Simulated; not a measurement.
Program: an electronic-structure code.

Input file:

```yaml
crystal:
  periodic: [false, false, false]
  atoms:
    - { symbol: Si, position_ang: [-0.919403, 1.632073, -0.12058] }
    - { symbol: Si, position_ang: [0.060593, -0.072279, 1.194682] }
    - { symbol: As, position_ang: [1.608043, -1.521814, 0.027] }
    - { symbol: S, position_ang: [0.216959, -2.009112, -1.745182] }
    - { symbol: H, position_ang: [-1.677892, 1.041123, -1.278413] }
    - { symbol: H, position_ang: [-1.867376, 2.457033, 0.71423] }
    - { symbol: H, position_ang: [0.165096, 2.53497, -0.652234] }
    - { symbol: H, position_ang: [-0.993336, -0.974286, 1.785015] }
    - { symbol: H, position_ang: [0.829221, 0.551403, 2.338321] }
    - { symbol: H, position_ang: [2.309014, -0.340792, -0.681371] }
    - { symbol: H, position_ang: [0.33448, -3.35522, -1.560867] }
basis:
  gaussian: { orbitals: def2-SVP }
hamiltonian:
  xc: revpbe
neb:
  order_check: false
  images: 7
  f_tol: 0.05
  max_iterations: 8
  final_atoms:
    - { symbol: H, position_ang: [-0.6632998, -2.71037314, -1.07940858] }
    - { symbol: H, position_ang: [2.1890008, -0.33220473, -0.47978647] }
    - { symbol: H, position_ang: [0.07156959, 0.42665728, 2.25973737] }
    - { symbol: H, position_ang: [1.89477155, -1.93913587, 1.15393951] }
    - { symbol: H, position_ang: [0.3217461, 2.46730162, -0.41647319] }
    - { symbol: H, position_ang: [-1.95969285, 2.72111946, 0.38984263] }
    - { symbol: H, position_ang: [-1.50758807, 1.35689466, -1.56776882] }
    - { symbol: S, position_ang: [0.61361199, -2.49702221, -1.51285217] }
    - { symbol: As, position_ang: [1.03745131, -1.09187901, 0.20402223] }
    - { symbol: Si, position_ang: [-0.94942099, -0.1873496, 1.26872337] }
    - { symbol: Si, position_ang: [-0.98275063, 1.72909054, -0.19937487] }
  initial_path: idpp
```

Run as:

```bash
$ dft run input.yaml --threads 2 --pin off --max-ram 3072MiB --backend cpu --events-out ev --progress --plain --runs-dir out
```

Q: What does the program answer?

A: The input was rejected before any iteration.

```
Error: 8 input errors — fix all and re-run
  1. invalid value for `neb.final_atoms`: atom 0 is H but atom 0 of crystal.atoms is Si — the final endpoint must list the same atoms in the same order
  2. invalid value for `neb.final_atoms`: atom 1 is H but atom 1 of crystal.atoms is Si — the final endpoint must list the same atoms in the same order
  3. invalid value for `neb.final_atoms`: atom 2 is H but atom 2 of crystal.atoms is As — the final endpoint must list the same atoms in the same order
  4. invalid value for `neb.final_atoms`: atom 3 is H but atom 3 of crystal.atoms is S — the final endpoint must list the same atoms in the same order
  5. invalid value for `neb.final_atoms`: atom 7 is S but atom 7 of crystal.atoms is H — the final endpoint must list the same atoms in the same order
  6. invalid value for `neb.final_atoms`: atom 8 is As but atom 8 of crystal.atoms is H — the final endpoint must list the same atoms in the same order
  7. invalid value for `neb.final_atoms`: atom 9 is Si but atom 9 of crystal.atoms is H — the final endpoint must list the same atoms in the same order
  8. invalid value for `neb.final_atoms`: atom 10 is Si but atom 10 of crystal.atoms is H — the final endpoint must list the same atoms in the same order
```

Run time: the revPBE/def2-SVP path search behind this (11 atoms in its input) lasted 0.02 s of wall time on 2 threads of Arm Neoverse V2. The host was shared, so the time is rough. The program was a development build.
